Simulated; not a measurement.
Reaction (redistribution): `C=C(F)[SiH2]Cl` + `PBS` → `P[SiH2]Cl` + `C=C(F)BS`

Calculated with an electronic-structure code (gas phase, PBE0-D4/def2-TZVP geometries, no zero-point term in ΔE). CCSD(T)/CBS is the MP2 limit (def2-TZVPP, def2-QZVPP) plus CCSD(T) − MP2 in def2-TZVPP, frozen cores. Each species was taken in one conformer, which may not be the lowest.

```
             level  ΔE (kJ/mol)
     HF/def2-TZVPP        -29.6
SCS-MP2/def2-TZVPP        -28.0
```

Question: What does CCSD(T)/CBS give? (An estimate is asked.)

Answer: the program gave: -28.6 kJ/mol. The listed levels differ from it by -1.0, 0.6 kJ/mol.

Largest T1 diagnostic among the species: 0.016.

CCSD(T)/CBS has its own doubt, a few kJ/mol and more with outer-core shells, so smaller differences from it don't rank the levels.

Wall-clock times of runs on species here: PBE0-D4/def2-TZVP vibrational analysis (3 runs), 77 s to 2.9 min each. They ran on 2 threads of Arm Neoverse V1 or Intel Xeon at 2.5 GHz. Shared hosts; development build.
